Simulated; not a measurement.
Ionisation ladder of argon, from Ar to Ar17+. Each ion is in the ground configuration listed by NIST, and IE = E(next ion) - E(this ion), with E = 0 for the bare nucleus. Calculated with a radial shooting solver on a logarithmic mesh with Libxc functionals: scalar-relativistic Kohn-Sham, r2SCAN, spin-polarised, spherical densities, finite nucleus; open shells are filled with parallel spins first; meta-GGA in the generalised Kohn-Sham scheme; Fermi nuclear charge, rms radius 3.4274 fm.

Ar: configuration [Ar]; E (hartree) -529.40910; IE, Delta-SCF (eV) 16.156; -e(HOMO) (eV) 10.711; HOMO 3p; <r> HOMO (bohr) 1.66; IE, NIST (eV) 15.760; kind exp.; error (eV) +0.396
Ar+: configuration [Ne] 3s2 3p5; E (hartree) -528.81540; IE, Delta-SCF (eV) 27.783; -e(HOMO) (eV) 21.806; HOMO 3p down; <r> HOMO (bohr) 1.56; IE, NIST (eV) 27.630; kind exp.; error (eV) +0.153
Ar2+: configuration [Ne] 3s2 3p4; E (hartree) -527.79439; IE, Delta-SCF (eV) 40.135; -e(HOMO) (eV) 33.895; HOMO 3p down; <r> HOMO (bohr) 1.48; IE, NIST (eV) 40.74; kind semi-emp.; error (eV) -0.600
Ar3+: configuration [Ne] 3s2 3p3; E (hartree) -526.31947; IE, Delta-SCF (eV) 59.849; -e(HOMO) (eV) 52.402; HOMO 3p up; <r> HOMO (bohr) 1.39; IE, NIST (eV) 59.6; kind semi-emp.; error (eV) +0.269
Ar4+: configuration [Ne] 3s2 3p2; E (hartree) -524.12006; IE, Delta-SCF (eV) 75.137; -e(HOMO) (eV) 67.410; HOMO 3p up; <r> HOMO (bohr) 1.33; IE, NIST (eV) 74.8; kind semi-emp.; error (eV) +0.297
Ar5+: configuration [Ne] 3s2 3p1; E (hartree) -521.35883; IE, Delta-SCF (eV) 90.789; -e(HOMO) (eV) 82.948; HOMO 3p up; <r> HOMO (bohr) 1.28; IE, NIST (eV) 91.29; kind exp.; error (eV) -0.501
Ar6+: configuration [Ne] 3s2; E (hartree) -518.02240; IE, Delta-SCF (eV) 123.25; -e(HOMO) (eV) 116.32; HOMO 3s; <r> HOMO (bohr) 1.19; IE, NIST (eV) 124.4; kind semi-emp.; error (eV) -1.2
Ar7+: configuration [Ne] 3s1; E (hartree) -513.49290; IE, Delta-SCF (eV) 143.32; -e(HOMO) (eV) 136.24; HOMO 3s up; <r> HOMO (bohr) 1.16; IE, NIST (eV) 143.46; kind semi-emp.; error (eV) -0.1
Ar8+: configuration [Ne]; E (hartree) -508.22593; IE, Delta-SCF (eV) 425.81; -e(HOMO) (eV) 398.48; HOMO 2p; <r> HOMO (bohr) 0.369; IE, NIST (eV) 422.6; kind semi-emp.; error (eV) +3.2
Ar9+: configuration [He] 2s2 2p5; E (hartree) -492.57783; IE, Delta-SCF (eV) 481.30; -e(HOMO) (eV) 453.45; HOMO 2p down; <r> HOMO (bohr) 0.359; IE, NIST (eV) 479.8; kind semi-emp.; error (eV) +1.5
Ar10+: configuration [He] 2s2 2p4; E (hartree) -474.89043; IE, Delta-SCF (eV) 536.82; -e(HOMO) (eV) 509.24; HOMO 2p down; <r> HOMO (bohr) 0.350; IE, NIST (eV) 540; kind semi-emp.; error (eV) -3.6
Ar11+: configuration [He] 2s2 2p3; E (hartree) -455.16283; IE, Delta-SCF (eV) 624.50; -e(HOMO) (eV) 592.74; HOMO 2p up; <r> HOMO (bohr) 0.336; IE, NIST (eV) 619.0; kind semi-emp.; error (eV) +5.5
Ar12+: configuration [He] 2s2 2p2; E (hartree) -432.21288; IE, Delta-SCF (eV) 688.69; -e(HOMO) (eV) 656.53; HOMO 2p up; <r> HOMO (bohr) 0.327; IE, NIST (eV) 685.5; kind semi-emp.; error (eV) +3.2
Ar13+: configuration [He] 2s2 2p1; E (hartree) -406.90385; IE, Delta-SCF (eV) 752.57; -e(HOMO) (eV) 720.90; HOMO 2p up; <r> HOMO (bohr) 0.320; IE, NIST (eV) 755.1; kind semi-emp.; error (eV) -2.6
Ar14+: configuration [He] 2s2; E (hartree) -379.24744; IE, Delta-SCF (eV) 850.59; -e(HOMO) (eV) 828.24; HOMO 2s; <r> HOMO (bohr) 0.362; IE, NIST (eV) 855.5; kind semi-emp.; error (eV) -4.9
Ar15+: configuration [He] 2s1; E (hartree) -347.98885; IE, Delta-SCF (eV) 917.88; -e(HOMO) (eV) 895.26; HOMO 2s up; <r> HOMO (bohr) 0.356; IE, NIST (eV) 918.38; kind theory; error (eV) -0.5
Ar16+: configuration [He]; E (hartree) -314.25751; IE, Delta-SCF (eV) 4123.8; -e(HOMO) (eV) 4025.0; HOMO 1s; <r> HOMO (bohr) 0.0847; IE, NIST (eV) 4120.7; kind theory; error (eV) +3.2
Ar17+: configuration 1s1; E (hartree) -162.70919; IE, Delta-SCF (eV) 4427.5; -e(HOMO) (eV) 4325.7; HOMO 1s up; <r> HOMO (bohr) 0.0829; IE, NIST (eV) 4426.2; kind theory; error (eV) +1.3

Reference values: NIST Atomic Spectra Database (exp. = measured, semi-emp. = semi-empirical, theory = theoretical value adopted there). Errors are taken from the NIST values before rounding. The ionisation energy per charge of the ion left behind rises most, in proportion, at Ar16+ ([He]), from 57.367 to 242.58 eV. Against the entries that are not theoretical the mean signed error is +0.1 % and the largest +2.5 %. Open shells are spherical and high-spin; term and fine-structure splittings are not resolved.

Time and hardware: 18 timed runs behind this took 0.05 to 5.3 s of wall time each (median 0.11 s), on one thread (processor not recorded).
